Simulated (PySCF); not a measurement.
H5BOSi, singlet, at a GFN2-xTB geometry, with bond 8-5 at 1.8 times its length. Base run: CASSCF(6,6)/6-31G* in PySCF.

PySCF was given this input:
```python
from pyscf import gto, scf, mcscf
import numpy

mol = gto.Mole()
mol.atom = '''
    B    -0.05400425   -0.85309957    0.39019816
    H    -0.80315739   -1.74060327    0.59926730
    O     1.17148059   -1.10028886    0.85138904
    H     1.85295806   -0.43587489    0.72875629
    Si   -0.57353052    0.80820770   -0.54458454
    H    -1.66604559    1.55019269    0.09849978
    H    -0.99978568    0.60664831   -1.93623599
    H     1.43736646    2.54400222   -0.69510473
'''
mol.basis = '6-31g*'
mol.verbose = 4
mol.build()

mf = scf.RHF(mol)
mf.kernel()
mc = mcscf.CASSCF(mf, 6, 6)
mc.fix_spin_(ss=0.0)
mc.kernel()
occ = numpy.linalg.eigvalsh(mc.fcisolver.make_rdm1(mc.ci, mc.ncas, mc.nelecas))[::-1]
ss = mc.fcisolver.spin_square(mc.ci, mc.ncas, mc.nelecas)[0]
print('natural occupations', occ.round(4), ' <S^2>', round(ss, 4))
```

The base run was repeated with changes; each row names its change, and settings that it needs were set with it.

```tsv
change	ΔE vs base (mEh)	natural occupations	<S^2> of the state	core-seconds (rough)	outcome
base	0.000	1.99 1.98 1.77 0.23 0.02 0.01	0.00	20	converged
correction = SC-NEVPT2	[?]	1.99 1.98 1.77 0.23 0.02 0.01	0.00	20	converged
active space = 6 electrons, 8 orbitals	[?]	[?]	0.00	8	converged
solver = newton	0.000	1.99 1.98 1.77 0.23 0.02 0.01	0.00	7	converged
start = MP2 natural orbitals	[?]	[?]	0.00	6	converged
orbitals = fixed (CASCI); correction = SC-NEVPT2	-300.7	2.00 2.00 1.85 0.15 0.00 0.00	0.00	1	converged
active space = 4 electrons, 5 orbitals	8.237	1.97 1.77 0.23 0.01 0.01	0.00	4	converged
orbitals = fixed (CASCI)	40.280	2.00 2.00 1.85 0.15 0.00 0.00	0.00	1	converged
conv_tol = 1e-5	0.000	1.99 1.98 1.77 0.23 0.02 0.01	0.00	20	converged
state_average = 2 states	-	-	-	-	not converged
active space = 10 electrons, 9 orbitals	-39.712	2.00 1.98 1.98 1.97 1.78 0.22 0.03 0.02 0.02	0.00	30	converged
```

Complete the blanks.


- correction = SC-NEVPT2, ΔE vs base (mEh): -302.7
- active space = 6 electrons, 8 orbitals, ΔE vs base (mEh): -12.168
- active space = 6 electrons, 8 orbitals, natural occupations: 1.98 1.97 1.77 0.23 0.02 0.01 0.01 0.01
- start = MP2 natural orbitals, ΔE vs base (mEh): -24.406
- start = MP2 natural orbitals, natural occupations: 1.98 1.97 1.77 0.23 0.03 0.02

Active orbitals are taken around the Fermi level unless the row says otherwise; CASSCF can end in different local minima, and two programs can end on different orbitals. State-averaged rows give the lowest state.
